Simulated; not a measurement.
Reactions of AsBH4, SMILES `B[AsH2]`.

Program: an electronic-structure code. Geometries: PBE0-D4/def2-TZVP. ΔE: electronic, gas phase. CCSD(T)/CBS adds triple-zeta CCSD(T) − MP2 to the extrapolated MP2 energy (def2 sets, frozen cores). DFT in def2-TZVPP. B3LYP here is the variant with VWN-RPA as its local correlation; programs differ in this. For As, Br outer-core shells are correlated without core-valence functions, which leaves a few kJ/mol of doubt a bond. Scalar relativity is left out up to krypton. Each species was taken in one conformer, which may not be the lowest. Close contacts that the SMILES don't draw, and that count in the energies: Br···B 2.50 Å in `B[SiH](Cl)Br`; N···B 1.97 Å in `B/C=N\BF`.

| reaction | B2PLYP (eV) | CCSD(T)/def2-SVP (eV) | B3LYP-D4 (eV) | RPA@PBE/def2-TZVPP (eV) |
| --- | --- | --- | --- | --- |
| `B[AsH2]` + `OCS` → `BSCO` + arsine | -0.97 | -1.08 | -0.99 | -0.93 |
| `B[AsH2]` + `C#CSC` → `BC#C` + `CS[AsH2]` | -0.79 | -0.71 | -0.84 | -0.75 |
| `B[AsH2]` + `[CH2]1[NH][AlH]1` → `B[N]1[CH2][AlH]1` + arsine | -1.27 | -1.39 | -1.30 | -1.22 |
| `B[AsH2]` + `Cl[SiH2]Br` → `B[SiH](Cl)Br` + arsine | 0.47 | 0.43 | 0.39 | 0.43 |
| `B[AsH2]` + `B/C=N\BF` → `FB[AsH2]` + `BC=NB` | -0.31 | -0.30 | -0.37 | -0.23 |

Give the CCSD(T)/CBS values in the same order. (Best estimate.)

Computed: -0.92, -0.76, -1.19, 0.47, -0.25 eV.

Largest T1 diagnostic: 0.017, for `BC=NB`.

Wall times of runs on species here (4 to 9 atoms): CCSD(T)/def2-SVP single point (14 runs), 0.25 to 4.3 s each; PBE0-D4/def2-TZVP vibrational analysis (13 runs), 4.7 s to 2.4 min each. They ran on 2 threads of various AMD EPYC, Arm Neoverse and Intel Xeon processors (where recorded). Some hosts were shared, and the program was a development build.
